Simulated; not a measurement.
Values are calculated unless marked as measured or tabulated.
Species: At70+. Configuration: [Ne] 3s2 3p3 (the NIST ground configuration). Level of theory: Dirac Kohn-Sham, exchange-only PBE, spin-unpolarised, spherical densities, finite nucleus; open shells fill j = l - 1/2 first; Fermi nuclear charge, rms radius 5.5391 fm (a radial shooting solver on a logarithmic mesh with Libxc functionals).

Normalised radial functions P(r) = r R(r) (large component), r in bohr:

```
   r/bohr * 1s1/2, o 2p1/2, + 3p1/2 (the largest magnitude, 6.73, reaches the edge; | marks zero, & curves that meet)
 0.000816                             &       *
 0.001013                             +o        *
 0.001257                             +o         *
  0.00156                             +o           *
 0.001936                             |&             *
 0.002403                             |&               *
 0.002958                             |+o                *
 0.003672                             |+o                  *
 0.004557                             |+ o                   *
 0.005656                             | +o                     *
 0.007019                             | + o                     *
 0.008711                             |  + o                     *
  0.01081                             |   +  o                   *
  0.01331                             |    +   o                *
  0.01652                             |     +   o            *
   0.0205                             |     +     o       *
  0.02545                             |      +      o*
  0.03158                             |      +   *    o
   0.0392                             |     +*        o
  0.04865                             |   &           o
   0.0599                             |+*           o
  0.07434                          +  |*         o
  0.09226                     +       *       o
   0.1145                  +          *   o
   0.1421                 +           * o
   0.1764                   +         *o
   0.2189                       +     &
   0.2695                          +  &
   0.3345                            +&
   0.4151                             &
   0.5152                             &
```

1s1/2: eigenvalue -101850 eV, 0 radial nodes, <r> = 0.0153 bohr, 90 % of the charge inside 0.0281 bohr. 2p1/2: eigenvalue -22681 eV, 0 radial nodes, <r> = 0.0514 bohr, 90 % of the charge inside 0.0861 bohr. 3p1/2: eigenvalue -9124.4 eV, 1 radial node at r = 0.0633 bohr, <r> = 0.144 bohr, 90 % of the charge inside 0.215 bohr.

Timing: the calculation behind this needed 0.05 s on one thread (processor not recorded).
